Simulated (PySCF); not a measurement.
**Substituent chemical shifts**

Parent skeleton `[CH3:1][n:2]1[cH:3][cH:4][cH:5][cH:6]1`; one hydrogen on atom 4 is replaced by X. Hydrogens on one atom are averaged.

Computational details: GFN2-xTB structure, σ from GIAO-PBE0/pcSseg-1, in PySCF 2.14.0 with density-fitted response routines (single conformer, no solvent, non-relativistic Hamiltonian, averaged over atoms made equivalent by symmetry, fast rotation or ring inversion).

References, each an isolated molecule treated in the same way: 13C (186.93 ppm), 1H (31.72 ppm) vs TMS; 15N (267.73 ppm) vs NH3.

Parent (X = H): C1 36.8, N2 173.0, C3 123.8, C4 114.5, C5 114.5, C6 123.8, H(C1) 3.75, H(C3) 6.54, H(C5) 6.35 ppm. Effects are Δδ = δ(X) − δ(H), positive for deshielding.

Task: Order these by the shift of N2, most shielded first.
A. X = CH2NH2
B. X = CH2CF3
C. X = nPr
D. X = OH
E. X = NHCH3

Result: D (-16.4 ppm), E (-12.8 ppm), C (-3.7 ppm), A (-0.7 ppm), B (+1.9 ppm).

Task: Order these by the shift of C4, most shielded first.
A. X = nPr
B. X = CH2NH2
C. X = NHCH3
D. X = OH
E. X = CH2CF3
F. X = CF3

Result: E (+4.8 ppm), F (+9.2 ppm), A (+16.0 ppm), B (+23.3 ppm), C (+31.0 ppm), D (+39.1 ppm).

Experimental scales use liquid or dissolved standards, which lie at an offset from isolated NH3 (liquid NH3: subtract about 20 ppm). Unscaled 15N shifts of sp2 nitrogen come out 20 to 40 ppm too high even then.

Timing: 8 timed runs behind this (PBE0/pcSseg-1 NMR shielding; inputs of 13 to 22 atoms) took 12 to 73 s of wall time each (median 45 s), on one thread of various Arm Neoverse and Intel Xeon processors (where recorded). Some hosts were shared, so the times are rough.
